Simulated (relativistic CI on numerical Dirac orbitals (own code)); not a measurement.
F²⁺ to Ts²⁺: a trend down a group

Computed by Dirac-Coulomb-Breit CI, orbitals from a KLI potential per configuration, model QED (radiative potential, 1s self-energy scaled to tabulated hydrogen-like ionisation energies), valence Slater integrals scaled by 0.85 (own radial code, finite nucleus).

Each species is treated in one configuration, given outside its closed core. Radial values are for the open shell of highest l, unscaled and averaged over j; ζ includes the Breit term. Labels give the leading LS character, summed over repeated terms.

```csv
Ion,Configuration,Its lowest level,LS weight (%),g_J,g√(J(J+1)),ζ (cm⁻¹),⟨r⟩ (bohr),⟨r²⟩ (bohr²)
F²⁺,2p3,?,?,?,?,?,?,?
Cl²⁺,3p3,4S°_3/2,100,2.002,3.88,788.7,1.613,3.033
Br²⁺,4p3,4S°_3/2,99,1.992,3.86,3231,1.871,4.007
I²⁺,5p3,4S°_3/2,91,1.933,3.74,6624,2.233,5.631
At²⁺,6p3,J = 3/2 (mixed),47,1.548,3.00,20220,2.37,6.324
Ts²⁺,7p3,J = 3/2 (mixed),46,1.377,2.67,55630,2.524,7.225
```

Fill in the row of F²⁺.

Its lowest level 4S°_3/2; LS weight (%) 100; g_J 2.002; g√(J(J+1)) 3.88; ζ (cm⁻¹) 368.6; ⟨r⟩ (bohr) 0.8921; ⟨r²⟩ (bohr²) 0.9952.

Time and hardware: 6 timed runs behind this took 0.06 to 0.24 s of wall time each (median 0.11 s), on one thread (processor not recorded).
